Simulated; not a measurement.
All-electron atom: Hg4+ in [Kr] 4d10 4f14 5s1 5p6 5d9 (not the ground configuration). All-electron calculation, scalar-relativistic Kohn-Sham, Wu-Cohen GGA, spin-polarised, spherical densities, finite nucleus; open shells are filled with parallel spins first (spin-orbit coupling, left out, can overturn this in heavy ions); Fermi nuclear charge, rms radius 5.4648 fm. Program: a radial shooting solver on a logarithmic mesh with Libxc functionals.

Normalised radial functions P(r) = r R(r), r in bohr:

r,5p up
0.002935,0.0153
0.003883,0.0241
0.005138,0.0375
0.006798,0.0576
0.009067,0.0879
0.012,0.1290
0.01587,0.1816
0.021,0.2410
0.02779,0.2931
0.03677,0.3099
0.04865,0.2524
0.06437,0.0887
0.08517,-0.1635
0.1136,-0.3960
0.1503,-0.3998
0.1989,-0.0663
0.2631,0.4302
0.3482,0.6369
0.4606,0.2372
0.6095,-0.5407
0.8064,-1.1061
1.067,-1.0995
1.423,-0.6801
1.883,-0.2763
2.491,-0.0687
3.297,-0.0094
4.362,-0.0006

5p up: eigenvalue -119.70 eV, 3 radial nodes at r = 0.0716, 0.207, 0.504 bohr, <r> = 1.02 bohr, 90 % of the charge inside 1.47 bohr.

The run behind this took 0.2 s of wall time on one thread (processor not recorded).
